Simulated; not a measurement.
**Nudged elastic band run: B16BrN16**

Input file:

```yaml
crystal:
  lattice:
    - [10.04, 0.0, 0.0]
    - [-5.02, 8.694895, 0.0]
    - [0.0, 0.0, 12.0]
  atoms:
    - { symbol: B, position: [-0.00069666, -0.00275422, 0.08479885] }
    - { symbol: "N", position: [0.16814474, 0.08166849, 0.0885809], spin: 0.13 }
    - { symbol: B, position: [0.0014185, 0.24839503, 0.08136251] }
    - { symbol: "N", position: [0.1682412, 0.33189584, 0.08127503] }
    - { symbol: B, position: [0.00150674, 0.49835037, 0.08033242] }
    - { symbol: "N", position: [0.16816593, 0.58167893, 0.07993831] }
    - { symbol: B, position: [0.00142192, 0.74821989, 0.08131344] }
    - { symbol: "N", position: [0.16824, 0.83153538, 0.08123153] }
    - { symbol: B, position: [0.25256938, -0.00275629, 0.0847945] }
    - { symbol: "N", position: [0.41827816, 0.08157344, 0.08123426] }
    - { symbol: B, position: [0.25256723, 0.2505095, 0.08479894] }
    - { symbol: "N", position: [0.41827503, 0.33189573, 0.08122652] }
    - { symbol: B, position: [0.2516278, 0.49866512, 0.08036932] }
    - { symbol: "N", position: [0.41817578, 0.58173267, 0.08013983] }
    - { symbol: B, position: [0.25162352, 0.74816005, 0.08035386] }
    - { symbol: "N", position: [0.4181745, 0.83163907, 0.080147] }
    - { symbol: B, position: [0.50165351, -0.00181042, 0.08035528] }
    - { symbol: "N", position: [0.66813454, 0.08164751, 0.07993943] }
    - { symbol: B, position: [0.5015937, 0.24839164, 0.0813162] }
    - { symbol: "N", position: [0.66810158, 0.33164722, 0.0803868] }
    - { symbol: B, position: [0.50165799, 0.49866207, 0.08034217] }
    - { symbol: "N", position: [0.66813392, 0.58167949, 0.07991153] }
    - { symbol: B, position: [0.50147594, 0.74833771, 0.08012585] }
    - { symbol: "N", position: [0.66808084, 0.83163775, 0.08013992] }
    - { symbol: B, position: [0.75114858, -0.00181449, 0.08036966] }
    - { symbol: "N", position: [0.91791741, 0.08157225, 0.08127544] }
    - { symbol: B, position: [0.7514634, 0.24830691, 0.08033321] }
    - { symbol: "N", position: [0.91816759, 0.33164589, 0.0804066] }
    - { symbol: B, position: [0.75146411, 0.49834983, 0.0803149] }
    - { symbol: "N", position: [0.91816619, 0.58171174, 0.08038562] }
    - { symbol: B, position: [0.7511519, 0.74815581, 0.0803412] }
    - { symbol: "N", position: [0.91791758, 0.83153837, 0.08122426] }
    - { symbol: Br, position: [0.16842894, 0.0813349, 0.31760029], spin: 0.54 }
magnetization:
  spin_polarized: true
basis:
  ecutwfc: 420.0
kpoints:
  mp_grid: { grid: [1, 1, 1] }
hamiltonian:
  xc: pbe
scf:
  occupations: { method: fermi_dirac, width: 0.05 }
  lower_state_search: "off"
neb:
  images: 7
  f_tol: 0.05
  initial_path: idpp
  max_iterations: 53
  optimiser: fire
  spring: 2.0
  final_atoms:
    - { symbol: B, position: [0.00142192, -0.00178011, 0.08131344] }
    - { symbol: "N", position: [0.16824, 0.08153538, 0.08123153] }
    - { symbol: B, position: [-0.00069666, 0.24724578, 0.08479885] }
    - { symbol: "N", position: [0.16814474, 0.33166849, 0.0885809] }
    - { symbol: B, position: [0.0014185, 0.49839503, 0.08136251] }
    - { symbol: "N", position: [0.1682412, 0.58189584, 0.08127503] }
    - { symbol: B, position: [0.00150674, 0.74835037, 0.08033242] }
    - { symbol: "N", position: [0.16816593, 0.83167893, 0.07993831] }
    - { symbol: B, position: [0.25162352, -0.00183995, 0.08035386] }
    - { symbol: "N", position: [0.4181745, 0.08163907, 0.080147] }
    - { symbol: B, position: [0.25256938, 0.24724371, 0.0847945] }
    - { symbol: "N", position: [0.41827816, 0.33157344, 0.08123426] }
    - { symbol: B, position: [0.25256723, 0.5005095, 0.08479894] }
    - { symbol: "N", position: [0.41827503, 0.58189573, 0.08122652] }
    - { symbol: B, position: [0.2516278, 0.74866512, 0.08036932] }
    - { symbol: "N", position: [0.41817578, 0.83173267, 0.08013983] }
    - { symbol: B, position: [0.50147594, -0.00166229, 0.08012585] }
    - { symbol: "N", position: [0.66808084, 0.08163775, 0.08013992] }
    - { symbol: B, position: [0.50165351, 0.24818958, 0.08035528] }
    - { symbol: "N", position: [0.66813454, 0.33164751, 0.07993943] }
    - { symbol: B, position: [0.5015937, 0.49839164, 0.0813162] }
    - { symbol: "N", position: [0.66810158, 0.58164722, 0.0803868] }
    - { symbol: B, position: [0.50165799, 0.74866207, 0.08034217] }
    - { symbol: "N", position: [0.66813392, 0.83167949, 0.07991153] }
    - { symbol: B, position: [0.7511519, -0.00184419, 0.0803412] }
    - { symbol: "N", position: [0.91791758, 0.08153837, 0.08122426] }
    - { symbol: B, position: [0.75114858, 0.24818551, 0.08036966] }
    - { symbol: "N", position: [0.91791741, 0.33157225, 0.08127544] }
    - { symbol: B, position: [0.7514634, 0.49830691, 0.08033321] }
    - { symbol: "N", position: [0.91816759, 0.58164589, 0.0804066] }
    - { symbol: B, position: [0.75146411, 0.74834983, 0.0803149] }
    - { symbol: "N", position: [0.91816619, 0.83171174, 0.08038562] }
    - { symbol: Br, position: [0.16842894, 0.3313349, 0.31760029] }
  order_check: true
```

Run as:

```bash
$ dft run input.yaml --threads 2 --pin off --max-ram 5120MiB --backend cpu --events-out ev --progress --plain --runs-dir out
```

Output, in part (warnings, iteration lines):

```
NEB end point (image 0): max|allowed force component| = 2.656e-3 eV/Å (the criterion of neb.relax_end_points is 1.000e-2)
NEB end point (image 8): max|allowed force component| = 2.651e-3 eV/Å (the criterion of neb.relax_end_points is 1.000e-2)
NEB iter   1: max|band force component| = 4.424e-1 eV/Å  barrier→ = 0.1562 eV  barrier← = 0.1562 eV  CI = image 4  Δτ_max = 0.0073 Å  (167 SCF iters)
NEB iter   2: max|band force component| = 3.462e-1 eV/Å  barrier→ = 0.1486 eV  barrier← = 0.1486 eV  CI = image 4  Δτ_max = 0.0120 Å  (64 SCF iters)
NEB iter   3: max|band force component| = 3.268e-1 eV/Å  barrier→ = 0.1468 eV  barrier← = 0.1468 eV  CI = image 4  Δτ_max = 0.0012 Å  (63 SCF iters)
NEB iter   4: max|band force component| = 2.329e-1 eV/Å  barrier→ = 0.1451 eV  barrier← = 0.1451 eV  CI = image 4  Δτ_max = 0.0021 Å  (50 SCF iters)
NEB iter   5: max|band force component| = 1.491e-1 eV/Å  barrier→ = 0.1435 eV  barrier← = 0.1435 eV  CI = image 4  Δτ_max = 0.0023 Å  (55 SCF iters)
NEB iter   6: max|band force component| = 1.452e-1 eV/Å  barrier→ = 0.1434 eV  barrier← = 0.1434 eV  CI = image 4  Δτ_max = 0.0001 Å  (57 SCF iters)
NEB iter   7: max|band force component| = 1.447e-1 eV/Å  barrier→ = 0.1434 eV  barrier← = 0.1434 eV  CI = image 4  Δτ_max = 0.0003 Å  (32 SCF iters)
NEB iter   8: max|band force component| = 1.440e-1 eV/Å  barrier→ = 0.1432 eV  barrier← = 0.1432 eV  CI = image 4  Δτ_max = 0.0004 Å  (41 SCF iters)
[... lines left out ...]
```

The run converged. By the program's own check the climbing image is of a kind that is not told: the force calls were inconclusive, a negative curvature could not be distinguished from the path's own, the only one lies far off the path, or fixed occupations may fill a level only in part (lowest curvatures found: -0.73 and 0.11 eV/Å²). Limits of this set-up: coarse k mesh, slab without dipole correction.

Final band:

| image | path coordinate (Å) | energy (eV) |
| --- | --- | --- |
| 0 | 0.00 | 0.000 |
| 1 | 0.32 | 0.013 |
| 2 | 0.65 | 0.053 |
| 3 | 0.97 | 0.109 |
| 4 | 1.29 | 0.142 |
| 5 | 1.61 | 0.110 |
| 6 | 1.93 | 0.055 |
| 7 | 2.25 | 0.014 |
| 8 | 2.58 | 0.000 |

Run time: 29 min on 2 threads of INTEL(R) XEON(R) PLATINUM 8581C CPU @ 2.30GHz (Emerald Rapids), on a shared host, peak memory 2.5 GiB.
